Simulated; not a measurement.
Results of a calculation; reference values are marked as such.
Fm LXII, configuration [Kr] 4d3 (the NIST ground configuration).

Code: a radial shooting solver on a logarithmic mesh with Libxc functionals. Model: Dirac Kohn-Sham, PBEsol, spin-unpolarised, spherical densities, finite nucleus; open shells fill j = l - 1/2 first; Fermi nuclear charge, rms radius 5.89 fm (estimated from 0.836 A^(1/3) + 0.57 fm).

Energy parts (hartree):
total: -31839.5892
kinetic: 41806.8982
electron-nucleus: -78907.1437
Hartree: 5665.1994
exchange-correlation: -404.5430

Orbitals (lengths in bohr, moments of r in powers of bohr; <r^-3> diverges for s and p1/2):
\begin{tabular}{lrrrrrr}
orbital & occ. & eigenvalue (hartree) & <1/r> & <r^-3> & <r> & small-component weight \\ \hline
1s1/2 & 2 & -5353.329 & 143.4 & - & 0.01201 & 1.55e-01 \\
2s1/2 & 2 & -1138.704 & 37.04 & - & 0.04946 & 3.72e-02 \\
2p1/2 & 2 & -1107.402 & 37.11 & - & 0.03948 & 3.75e-02 \\
2p3/2 & 4 & -892.4160 & 25.14 & 48120 & 0.05083 & 3.05e-02 \\
3s1/2 & 2 & -387.5634 & 13.51 & - & 0.1280 & 1.32e-02 \\
3p1/2 & 2 & -373.3597 & 13.43 & - & 0.1194 & 1.32e-02 \\
3p3/2 & 4 & -321.2729 & 10.26 & 12840 & 0.1387 & 1.12e-02 \\
3d3/2 & 4 & -299.5482 & 10.13 & 2303 & 0.1188 & 1.11e-02 \\
3d5/2 & 6 & -289.4272 & 9.554 & 1684 & 0.1243 & 1.06e-02 \\
4s1/2 & 2 & -181.8787 & 6.349 & - & 0.2580 & 5.89e-03 \\
4p1/2 & 2 & -175.4397 & 6.273 & - & 0.2526 & 5.81e-03 \\
4p3/2 & 4 & -157.9461 & 5.168 & 4514 & 0.2810 & 5.15e-03 \\
4d3/2 & 3 & -148.2853 & 5.045 & 814.9 & 0.2675 & 4.96e-03 \\
4d5/2 & 0 & -144.8458 & 4.839 & 584.8 & 0.2749 & 4.81e-03 \\
\end{tabular}

The highest occupied level is 4d3/2 at -4035.0 eV. The electron density at the nucleus is 1.216e+07 e/bohr^3. For comparison, the ionisation energy in NIST's Atomic Spectra Database is 4070 eV (theoretical). In exact Kohn-Sham theory the highest level is minus the ionisation energy, but local and semilocal functionals leave it too shallow, through self-interaction and a potential that decays too fast; potentials with the right tail come closer. The density falls to 0.001 e/bohr^3 at r = 0.75 bohr. Summed over all electrons, <r^2> = 1.258 bohr^2, which gives a Langevin (diamagnetic) susceptibility term of -0.996 x 10^-6 cm^3/mol.

Beside tabulated values, note that spin-unpolarised runs miss the spin-polarisation part of the exchange energy of open shells.

Run time: the run behind this took 0.13 s of wall time on one thread (processor not recorded).
